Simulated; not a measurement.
W IV, configuration [Xe] 4f14 5d3 (the NIST ground configuration).

All-electron calculation, Dirac Kohn-Sham, BLYP, spin-unpolarised, spherical densities, finite nucleus; open shells are shared between the two j in proportion to 2j + 1; Fermi nuclear charge, rms radius 5.3658 fm. Program: a radial shooting solver on a logarithmic mesh with Libxc functionals.

Energy parts (eV):
| part | energy |
|---|---|
| total | -439802.67 |
| kinetic | 495293.44 |
| electron-nucleus | -1096287.42 |
| Hartree | 170040.38 |
| exchange-correlation | -8849.07 |

Orbitals (lengths in bohr, moments of r in powers of bohr; r(max) is where P^2 peaks; r(90%) holds 90 % of the orbital's charge):
orbital  occ.  eigenvalue (eV)  r(90%)   r(max)  small-component weight
1s1/2       2        -69408.07  0.0334  0.01146                7.79e-02
2s1/2       2        -11996.31   0.120  0.06587                1.76e-02
2p1/2       2        -11476.18   0.106  0.04896                1.77e-02
2p3/2       4        -10123.07   0.116  0.05579                1.60e-02
3s1/2       2        -2784.703   0.295   0.1855                5.81e-03
3p1/2       2        -2552.386   0.287   0.1737                5.75e-03
3p3/2       4        -2259.817   0.307   0.1877                5.26e-03
3d3/2       4        -1867.491   0.280   0.1470                5.14e-03
3d5/2       6        -1803.856   0.286   0.1509                5.01e-03
4s1/2       2        -597.1547   0.646   0.4211                1.91e-03
4p1/2       2        -500.7119   0.662   0.4208                1.82e-03
4p3/2       4        -432.8696   0.709   0.4503                1.63e-03
4d3/2       4        -274.2174   0.757   0.4470                1.44e-03
4d5/2       6        -261.7179   0.774   0.4564                1.39e-03
5s1/2       2        -107.5992    1.53   0.9624                4.30e-04
5p1/2       2         -78.8637    1.70    1.031                3.55e-04
5p3/2       4         -68.8452    1.85    1.114                3.05e-04
4f5/2       6         -63.2245   0.997   0.4260                9.83e-04
4f7/2       8         -60.9829    1.01   0.4309                9.61e-04
5d3/2     1.2         -31.6147    2.65    1.417                1.60e-04
5d5/2     1.8         -30.6652    2.72    1.456                1.51e-04
6s1/2       0         -28.5128    3.72    2.379                8.04e-05
6p1/2       0         -22.0996    4.31    2.746                6.19e-05
6p3/2       0         -20.6387    4.57    2.942                5.65e-05

The highest occupied level is 5d5/2 at -30.665 eV. The density falls to 0.001 e/bohr^3 at r = 3.45 bohr.

The run behind this needed 0.26 s (wall time) on one thread (processor not recorded).
